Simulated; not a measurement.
Po+, configuration [Xe] 4f14 5d9 6s2 6p3 7p1 (not the ground configuration). All-electron calculation, Dirac Kohn-Sham, PBE, spin-unpolarised, spherical densities, finite nucleus; open shells fill j = l - 1/2 first; Fermi nuclear charge, rms radius 5.5628 fm. Program: a radial shooting solver on a logarithmic mesh with Libxc functionals.

X-ray form factor f0, the Fourier transform of the density (f0(0) = 83):

sin(theta)/lambda (1/angstrom),f0 (electrons)
0.05,81.483
0.1,78.336
0.15,74.686
0.2,70.712
0.25,66.724
0.3,62.953
0.4,56.209
0.5,50.404
0.6,45.410
0.8,37.432
1,31.305
1.25,25.306
1.5,20.860
2,15.731

Cost: the run behind this took 0.4 s (wall time) on one thread (processor not recorded).
